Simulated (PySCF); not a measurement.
# Electric field gradients and quadrupole coupling constants

Al(OCMe2)F3, C₃H₆AlF₃O.
Geometry (PBE0-D3(BJ)/def2-SVP, Å), atoms numbered from 1 in this order:
```xyz
14
C3H6AlF3O angstrom
Al    -0.5089   -1.0548   -1.9895
O     -0.4735   -0.9604   -0.0806
C     -0.0162   -0.0248    0.5878
C     -0.0632   -0.1108    2.0688
C      0.5727    1.1673   -0.0715
H      0.9543    0.0072    2.4743
H     -0.6512    0.7364    2.4585
H     -0.5013   -1.0612    2.3943
H     -0.1874    1.5867   -0.7531
H      1.3867    0.8161   -0.7294
H      0.9315    1.9204    0.6384
F      1.1282   -0.8818   -2.3020
F     -1.3847    0.3352   -2.3196
F     -1.2064   -2.5194   -2.3332
```

Field gradients from the PBE0/pcSseg-1 (pcSseg-2 on Al) density (PySCF, non-relativistic), principal values in atomic units, ordered |Vxx| ≤ |Vyy| ≤ |Vzz|:

```tsv
atom	Vxx	Vyy	Vzz
Al1	-0.1983	-0.3463	0.5446
O2	0.6881	0.9035	-1.5916
```

**Question.** Find the asymmetry η = (Vxx − Vyy)/Vzz and the couplings χ = eQV/h (234.96 MHz × Q in barn × V in au), with Q(27Al) = 0.1466 b, Q(17O) = −0.0256 b.

**Answer.** 
```tsv
atom	environment	nucleus	η	χzz (MHz)	χxx (MHz)	χyy (MHz)
Al1	aluminium bonded to 3 F and O	27Al	0.27	18.76	-6.83	-11.93
O2	oxygen bonded to Al and C	17O	0.14	9.57	-4.14	-5.43
```

**Question.** What is Vzz at O2 in SI units (1 au = 9.71736 × 10²¹ V/m²)?

**Answer.** -1.5916 au = -15.466 × 10²¹ V/m².

**Question.** What couplings would deuterons (Q(2H) = 0.00286 b) have in place of the hydrogens, at this geometry?

**Answer.** 
```csv
atom,bonded to,bond length (Å),Vzz (au),η,χzz (kHz)
H6,C4,1.102,0.2857,0.04,192
H7,C4,1.102,0.2847,0.04,191
H8,C4,1.096,0.2914,0.02,196
H9,C5,1.104,0.2718,0.05,183
H10,C5,1.104,0.2716,0.05,182
H11,C5,1.095,0.2959,0.05,199
```

Isolated species at its PBE0-D3(BJ)/def2-SVP geometry (one conformer only). The small basis limits the accuracy of the gradients.

Time and hardware: the PBE0/pcSseg-1 Al:pcSseg-2 NMR shielding run behind this (14 atoms in its input) took 33 s of wall time on one thread of Arm Neoverse V1, with a peak memory of 1.1 GiB. The host was shared, so the time is rough.
